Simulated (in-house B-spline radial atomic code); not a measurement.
**BHandHLYP excitations of Db5+**

Method: BHandHLYP. Computed with a B-spline radial code for spherical atoms: linear response of the closed shell [Rn] 5f14 with the functional's adiabatic kernel; scalar-relativistic (spin-free one-electron X2C), finite nucleus, no spin-orbit coupling, no double excitations, S, P, D and F terms only; shells from n = 4 respond. Only terms of natural parity with L up to 3 were computed.

Spin-orbit coupling is strong here, so these LS terms don't match observed levels.

Command:
```bash
python run_td.py task.json out
```
Settings (radii: box in bohr, nucleus in fm):
```
Z                        105
electrons                100
configuration            [Rn] 5f14
hamiltonian              x2c
method                   bhandhlyp
box_radius               16.35
rms_radius               5.95995
intervals                69
```

Time taken, with all properties: 4.8 s on 1 thread of AMD EPYC 9R45 96-Core Processor (Zen 5), on a shared host.

The lowest states, in the order of their Tamm-Dancoff energies; the method's threshold (minus the highest occupied level) is 82.36 eV. Labels give the largest channel, * marks a mixed state, and oscillator strengths are full-response dipole values. Semilocal kernels can invert the small singlet-triplet splittings of Rydberg terms. Energies in eV:

```tsv
state	full response	Tamm-Dancoff	oscillator strength
5f → 6d 3P	26.559	26.651	-
5f → 6d 3F	27.635	27.686	-
5f → 6d 1F	28.424	28.433	-
5f → 6d 1P	29.321	29.569	0.305
5f → 7s 3F	?	?	-
5f → 7s 1F	?	?	-
6p → 6d 3P	38.57	38.66	-
6p → 6d 3F	39.26	39.37	-
6p → 6d 1F	41.17	41.21	-
5f → 7p 3D	42.29	42.30	-
6p → 7s 3P	42.70	42.71	-
5f → 7p 1D	42.72	42.73	-
6p → 7s 1P	43.18	43.24	0.0733
6p → 6d 1P	46.15	47.18	5.7
```

(1) Where does 5f → 7s 3F lie?

(2) Where does 5f → 7s 1F lie?

(3) How large is the singlet-triplet splitting of 5f → 6d (F terms) in Tamm-Dancoff?

(4) What polarisabilities and dispersion coefficient does the method give?

Results:

(1) At 30.64 eV in full response, 30.65 eV in Tamm-Dancoff.

(2) At 30.88 eV in full response, 30.89 eV in Tamm-Dancoff.

(3) 0.747 eV, from the unrounded values.

(4) Dipole 3.549 bohr³, quadrupole 5.025 bohr⁵, C6 21.08 hartree·bohr⁶ for two such species.
